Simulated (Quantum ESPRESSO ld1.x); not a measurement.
All-electron atom: Th+ in [Rn] 6d1 7s1 7p1 (not the ground configuration).

Calculated with ld1.x of Quantum ESPRESSO 7.5: scalar-relativistic Kohn-Sham, LDA (Slater exchange, Perdew-Wang correlation), spin-polarised, spherical densities, point nucleus; open shells are filled with parallel spins first.

Energy parts (hartree):
part                      energy
total                 -26433.896
kinetic                30840.446
electron-nucleus      -66679.278
Hartree                 9844.868
exchange-correlation    -439.931

Orbitals (lengths in bohr, moments of r in powers of bohr):
orbital  occ.  eigenvalue (hartree)      <r>
1s up       1              -4042.06  0.01409
1s down     1              -4042.06  0.01409
2s up       1              -749.844  0.05921
2s down     1              -749.843  0.05921
2p up       3              -627.492  0.05488
2p down     3              -627.491  0.05488
3s up       1              -188.165   0.1528
3s down     1              -188.164   0.1528
3p up       3              -154.026   0.1566
3p down     3              -154.025   0.1566
3d up       5              -123.442   0.1422
3d down     5              -123.442   0.1422
4s up       1              -47.5198   0.3318
4s down     1              -47.5187   0.3318
4p up       3              -36.3614   0.3567
4p down     3              -36.3603   0.3567
4d up       5              -24.8132   0.3709
4d down     5              -24.8120   0.3709
4f up       7              -12.4402   0.3703
4f down     7              -12.4389   0.3703
5s up       1              -10.7364   0.6967
5s down     1              -10.7335   0.6967
5p up       3              -7.32538   0.7848
5p down     3              -7.32220   0.7847
5d up       5              -3.66594   0.9292
5d down     5              -3.66191   0.9287
6s up       1              -2.01933    1.529
6s down     1              -2.00684    1.524
6p up       3              -1.18143    1.862
6p down     3              -1.16095    1.847
7s up       1              -0.42229    3.637
6d up       1              -0.40493    2.815
7s down     0              -0.37187    3.669
6d down     0              -0.36424    2.768
7p up       1              -0.25757    4.645
7p down     0              -0.21484    4.883

The highest occupied level is 7p up at -7.009 eV. The configuration is held as typed, so some empty levels lie below it. The density falls to 0.001 e/bohr^3 at r = 5.33 bohr.

Time and hardware: the run behind this took 1.9 s (wall time) on one thread (processor not recorded).
